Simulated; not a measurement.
```yaml
crystal:
  periodic: [false, false, false]
  atoms:
    - {symbol: As, position_ang: [-2.265800, 1.786830, 0.328613]}
    - {symbol: Se, position_ang: [-2.948219, 0.104174, 1.692976]}
    - {symbol: Se, position_ang: [0.198754, 2.220412, 0.938457]}
    - {symbol: Se, position_ang: [-1.778331, 0.184726, -1.536587]}
    - {symbol: Se, position_ang: [0.089913, 0.866411, -2.769723]}
    - {symbol: Se, position_ang: [2.398611, -1.952273, -1.582546]}
    - {symbol: Se, position_ang: [1.932522, -2.588231, 0.687720]}
    - {symbol: Se, position_ang: [2.019481, 0.391726, -1.452589]}
    - {symbol: Se, position_ang: [-0.150147, -1.480175, 1.253259]}
    - {symbol: Se, position_ang: [0.503206, 0.466400, 2.440419]}
basis:
  gaussian: {orbitals: def2-TZVPD, initial_orbitals: start.molden}
total_charge: -1
hamiltonian: {xc: pbe0, dispersion: d4}
scf: {omitted_lower_state_checks: [starts]}
output: {orbitals: {seedname: orbitals}}
```

The file start.molden holds the orbitals of an earlier run on this structure, at another level or in another basis.

```sh
$ dft run in.yaml --threads 4 --pin off --events-out ev --progress --plain --max-ram 6963MiB
```

Q: Does this run fit into the memory that it is given?

A: No. It has 567 basis functions, and the program plans for 12 GiB where 7 GiB are given.

Cost: the PBE0-D4/def2-TZVPD single point behind this (10 atoms in its input) lasted 22 s of wall time on 4 threads of Arm Neoverse V2. The host was shared, so the time is rough. The program was a development build.
